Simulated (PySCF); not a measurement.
Order these species by their calculated properties.

All species are isolated and taken at one optimised geometry (atoms past krypton carry core potentials, spin–orbit coupling is left out); the electronic structure was computed with PySCF and density fitting.

The conformers computed, where there is a choice (atom-mapped SMILES and torsion angles):
- `[F:1][C:2]([F:3])([F:4])[C:5]([F:6])([F:7])/[CH:8]=[N:9]\[SiH3:10]`: F1–C2–C5–F6 177°, C2–C5–C8–N9 88°
- `[SiH3:1][C@H:2]([GeH3:3])[c:4]1[cH:5][cH:6][cH:7][o:8]1`: Si1–C2–C4–C5 -75°
- `[GeH3:1][O:2][CH:3]=[Se:4]`: Ge1–O2–C3–Se4 0°
- `[NH2:1][GeH:2]([NH2:3])[PH2:4]`: H–N1–Ge2–N3 -170°, H–N1–Ge2–N3 62°, H–N3–Ge2–N1 -173°, H–N3–Ge2–N1 60°, H–P4–Ge2–N1 36°, H–P4–Ge2–N1 -57°
- `[CH:1]#[C:2][C:3](=[CH2:4])[O:5]/[CH:6]=[C:7](/[F:8])[Br:9]`: C2–C3–O5–C6 1°, C3–O5–C6–C7 180°

Question: Rank by lowest singlet excitation, lowest first (TDDFT CAM-B3LYP/def2-SVPD at PBE0-D3(BJ)/def2-SVP geometries).
A. `[SiH3][C@H]([GeH3])C1=CC=CO1`
B. `C1=CC=CC1C#C`
C. `[O+]#[C-]->[Au][I]`
D. `C=[N+](C)C`
E. `[PH3]->[Au]([Cl])([Cl])[Cl]`
F. `FC(F)(F)C(F)(F)/C=N\[SiH3]`

Answer: E (2.84 eV), F (3.81 eV), C (4.24 eV), B (5.05 eV), A (5.79 eV), D (7.62 eV).

Question: Rank by smallest rotational constant, lowest first (PBE0-D3(BJ)/def2-SVP).
A. `[SiH3][C@H]([GeH3])C1=CC=CO1`
B. `[PH3]->[Au]([Cl])([Cl])[Cl]`
C. `C[N+](=C)C`
D. `[GeH3][O]C=[Se]`
E. `[NH2][GeH]([NH2])[PH2]`
F. `C#CC1C=CC=C1`

Answer: A (0.606 GHz), B (0.671 GHz), D (1.002 GHz), F (1.730 GHz), E (1.968 GHz), C (4.942 GHz).

Question: Rank by HOMO energy, highest first (CAM-B3LYP/def2-SVPD at PBE0-D3(BJ)/def2-SVP geometries).
A. `[O+]#[C-]->[Au][I]`
B. `[SiH3][C@H]([GeH3])c1ccco1`
C. `C1(C=CC=C1)C#C`
D. `FC(F)(F)C(F)(F)/C=N\[SiH3]`
E. `[PH3]->[Au]([Cl])([Cl])[Cl]`
F. `C=[N+](C)C`

Answer: B (-7.57 eV), C (-7.87 eV), A (-8.33 eV), D (-9.19 eV), E (-9.38 eV), F (-16.61 eV).

Question: Rank by lowest triplet excitation (Tamm–Dancoff), lowest first (TDA CAM-B3LYP/def2-SVPD at PBE0-D3(BJ)/def2-SVP geometries).
A. `C=[N+](C)C`
B. `[O+]#[C-]->[Au][I]`
C. `[SiH3][C@H]([GeH3])C1=CC=CO1`
D. `C1=CC(C#C)C=C1`
E. `[PH3]->[Au]([Cl])([Cl])[Cl]`

Answer: E (2.43 eV), D (3.04 eV), C (3.87 eV), B (4.07 eV), A (4.69 eV).

Q: By how much do the two ends of that ranking differ?

A: By 2.26 eV, between `C=[N+](C)C` and `[PH3]->[Au]([Cl])([Cl])[Cl]`.

Question: Rank by electronic spatial extent ⟨r²⟩ about the centre of nuclear charge, highest first (CAM-B3LYP/def2-SVPD at PBE0-D3(BJ)/def2-SVP geometries).
A. `[SiH3][C@H]([GeH3])c1ccco1`
B. `FC(F)(F)C(/C=N\[SiH3])(F)F`
C. `C#CC(=C)O/C=C(/F)Br`
D. `C=[N+](C)C`

Answer: C (2217 bohr²), A (1832 bohr²), B (1588 bohr²), D (291 bohr²).

Q: By how much do the two ends of that ranking differ?

A: By 1926 bohr², between `C#CC(=C)O/C=C(/F)Br` and `C=[N+](C)C`.

Question: Rank by vertical ionisation energy, highest first (ΔSCF CAM-B3LYP/def2-SVPD at PBE0-D3(BJ)/def2-SVP geometries).
A. `C[N+](C)=C`
B. `[SiH3][C@H]([GeH3])c1ccco1`
C. `C#CC1C=CC=C1`
D. `[O+]#[C-]->[Au][I]`

Answer: A (17.66 eV), D (9.26 eV), C (8.61 eV), B (8.18 eV).

Q: By how much do the two ends of that ranking differ?

A: By 9.48 eV, between `C=[N+](C)C` and `[SiH3][C@H]([GeH3])c1ccco1`.

Wall-clock times: PBE0-D3(BJ)/def2-SVP geometry optimisation (6 runs, 8 to 18 atoms), 24 s to 5.2 min each; TDDFT CAM-B3LYP/def2-SVPD (7 runs, 4 to 18 atoms), 17 s to 6.4 min each. They ran on one thread of various AMD EPYC, Arm Neoverse and Intel Xeon processors (where recorded). This isn't a like-for-like benchmark. Some hosts were shared with other jobs, which can slow a run.
